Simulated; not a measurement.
`FC[SiH](F)[AlH2]` + CH₃OH → `C[O][AlH2]` + `FC[SiH2]F` at 700 K and 1 bar (cleavage of the Al–Si bond).

Program: an electronic-structure code. Geometries: PBE0-D4/def2-TZVP. ΔE: electronic, gas phase. CBS: MP2 limit from def2 TZ/QZ plus the TZ coupled-cluster correction, frozen cores. This one scheme is used for every species. One conformer a species, not always the lowest.

```
           species  CCSD(T)/CBS energy (Eh)  H − E (kJ/mol)  S (J/(mol·K))
`FC[SiH](F)[AlH2]`               -771.76241           228.4          502.3
             CH₃OH               -115.61712           170.8          288.5
      `C[O][AlH2]`               -358.26893           201.7          379.3
       `FC[SiH2]F`               -529.16787           190.0          398.1
```

H − E and S are ideal-gas, rigid-rotor, harmonic terms from PBE0-D4/def2-TZVP, for one conformer and one mirror image of each species. 1 Eh = 2625.50 kJ/mol, R = 8.31446 J/(mol·K).

Question: By hand: ΔE, ΔH, ΔS and ΔG.

Answer: ΔE = (-358.26893) + (-529.16787) − (-771.76241) − (-115.61712) = -0.05727 Eh = -150.4 kJ/mol. Δ(H − E) = 201.7 + 190.0 − 228.4 − 170.8 = -7.5, so ΔH = -157.9 kJ/mol. ΔS = 379.3 + 398.1 − 502.3 − 288.5 = -13.4 J/(mol·K). ΔG = -157.9 − 700 × (-13.4)/1000 = -148.5 kJ/mol.

Question: By hand: the equilibrium constant, and the temperature at which ΔG would vanish if ΔH and ΔS stayed fixed.

Answer: log₁₀ K = −ΔG/(RT ln 10) = 11.1. ΔG = 0 at ΔH/ΔS = 11784 K, far beyond where these terms or the molecules hold.

The number of gas molecules stays the same, so ΔS is small and ΔH decides. A doubt of 5 kJ/mol in ΔE shifts log₁₀ K by 0.4 here. Other conformers and mirror images would add mixing entropy, several J/(mol·K) or more a flexible species. These are equilibria of isolated gas molecules and say nothing of rates. Largest T1 diagnostic: 0.012 (customary marks: 0.02 for closed shells, 0.045 for open ones).

Wall times of runs on species here (6 to 10 atoms): PBE0-D4/def2-TZVP relaxation (4 runs), 6 to 37 s each; PBE0-D4/def2-TZVP vibrational analysis (4 runs), 27 s to 1.7 min each. They ran on 2 to 4 threads of Arm Neoverse V1 or Arm Neoverse V2 (where recorded). Some hosts were shared with other jobs. The program was a development build.
